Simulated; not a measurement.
Two isomers of C2H7BO: A = `BCCO`, B = `CCBO`.

Program: an electronic-structure code. Geometries: PBE0-D4/def2-TZVP. ΔE: electronic, gas phase. CBS: MP2 limit from def2 TZ/QZ plus the TZ coupled-cluster correction, frozen cores. Functionals use def2-TZVPP. B3LYP here is the variant with VWN-RPA as its local correlation; programs differ in this. Each species was taken in one conformer, which may not be the lowest.

Q: Which isomer does CCSD(T)/CBS put lower? Give the gap. (Estimate.)

A: the program gave: B, by 227.0 kJ/mol.

Q: Give E(B) − E(A) in kJ/mol with CCSD/def2-TZVPP, MP2/def2-TZVPP, B3LYP-D4, ωB97M-V, B3LYP, B2PLYP, r2SCAN-D4. (Estimate.)

A: Computed: CCSD/def2-TZVPP -226.0, MP2/def2-TZVPP -232.6, B3LYP-D4 -225.8, ωB97M-V -226.3, B3LYP -226.0, B2PLYP -228.6, r2SCAN-D4 -228.3. None reverses the order clearly.

Q: Does the order hold for the free energy at 298.15 K (harmonic terms from PBE0-D4)? (Estimate.)

A: The calculation gave: Yes: G(B) − G(A) = -218.9 kJ/mol, for one conformer each. Modes under 60 cm⁻¹, often nearly free rotors, make the harmonic entropy too high.

Largest T1 diagnostic: 0.011.

In def2-TZVPP, CCSD(T) changes the Hartree–Fock value by −8.7 kJ/mol (the triples alone add −1.2 kJ/mol) and MP2 changes it by −14.0 kJ/mol. Leaving LDA and LC-ωPBE aside and taking each functional with its dispersion term where it has one, the values, not all of them listed here, spread over 9.4 kJ/mol, from B97M-V to ωB97X-V. LDA lies −5.1 kJ/mol from PBE without D4.

Wall-clock times of runs on species here (11 atoms): LC-wPBE/def2-TZVPP single point, 1.6 s; B3LYP-D4/def2-TZVPP single point (2 runs), 2.6 to 9.5 s each; wB97M-V/def2-TZVPP single point (2 runs), 6 to 19 s each; PBE0-D4/def2-TZVP vibrational analysis (2 runs), 74 s to 4 min each. They ran on 2 threads of Intel Xeon 6975P-C (where recorded). Some hosts were shared, and the program was a development build.
